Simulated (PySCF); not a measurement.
Species: C4H3FN2O3.
SMILES: `COC(=O)C1=NC(F)=NO1`

Level of theory: TDDFT CAM-B3LYP/def2-SVPD, vertical, gas phase, core orbitals frozen in the response in PySCF 2.14.0, density-fitted response routines. Isolated species at its GFN2-xTB geometry (one conformer only). Torsions of this conformer, `[CH3:1][O:2][C:3](=[O:4])[c:5]1[n:6][c:7]([F:8])[n:9][o:10]1`: C1–O2–C3–O4 0°, O2–C3–C5–N6 0°.

Each state is given a Gaussian of 0.3 eV full width at half maximum, with ε(max) = 2.175×10⁸ f / Δν̃ (Δν̃ the width in cm⁻¹). The width is an assumption, not a result. The curve ends short of the highest state used, and states not computed would add to its high-energy end.

(λ (nm), ε (L mol⁻¹ cm⁻¹)): (163.7, 39), (165.7, 326), (167.7, 1581), (169.7, 4596), (171.7, 8297), (173.7, 9613), (175.7, 7437), (177.7, 4282), (179.7, 2870), (181.7, 3557), (183.7, 4858), (185.7, 5129), (187.7, 3992), (189.7, 2322), (191.7, 1070), (193.7, 623), (195.7, 1196), (197.7, 3337), (199.7, 7637), (201.7, 13646), (203.7, 19226), (205.7, 21642), (207.7, 19721), (209.7, 14741), (211.8, 8931), (213.8, 4732), (215.8, 2282), (217.8, 1133), (219.8, 664), (221.8, 454), (223.8, 318), (225.8, 205), (227.8, 119), (229.8, 61), (231.8, 28), (233.8, 13), (235.8, 8), (237.8, 9), (239.8, 14), (241.8, 22), (243.8, 30), (245.8, 38), (247.8, 42), (249.8, 43), (251.8, 39), (253.8, 33), (255.8, 25), (257.8, 18), (259.8, 12), (261.8, 7), (263.8, 4), (265.8, 2), (267.8, 1), (269.8, 0), (271.8, 0), (273.8, 0)

Problem. Where are the band maxima, and which computed states make them?

Solution. 249 nm (4.98 eV), ε about 43, made up of S1 (100%); 206 nm (6.02 eV), ε about 22000, made up of S3 (100%); 185 nm (6.70 eV), ε about 5200, made up of S5 (98%); 173 nm (7.15 eV), ε about 9700, made up of S6 (100%) (ε in L mol⁻¹ cm⁻¹; maxima over ε = 5, shares over 10%). The states used: S1 4.98 eV (f 0.0005); S2 5.65 eV (f 0.0048); S3 6.02 eV (f 0.241); S4 6.64 eV (f 0.0011); S5 6.70 eV (f 0.057); S6 7.15 eV (f 0.107); S7 7.55 eV (f 0.0000); S8 8.17 eV (f 0.0001).

Problem. Coming from long wavelengths, where does ε first pass 100 L mol⁻¹ cm⁻¹?

Solution. At about 228 nm (5.43 eV), 0.45 eV above S1.

Problem. What would ε be at 6.02 eV, the highest of these maxima, with half the width (0.15 eV)?

Solution. About 43200 L mol⁻¹ cm⁻¹ against 21600, a factor of about 1.99; a lone state at its own centre would give exactly 2.

Problem. Does any computed singlet lie in the visible range?

Solution. No computed singlet lies in the visible range (380 to 750 nm); the lowest, at 249 nm, stands 1.72 eV above its violet end (3.26 eV).

The run took 59 s wall on one thread of an Arm Neoverse V2 (shared host).
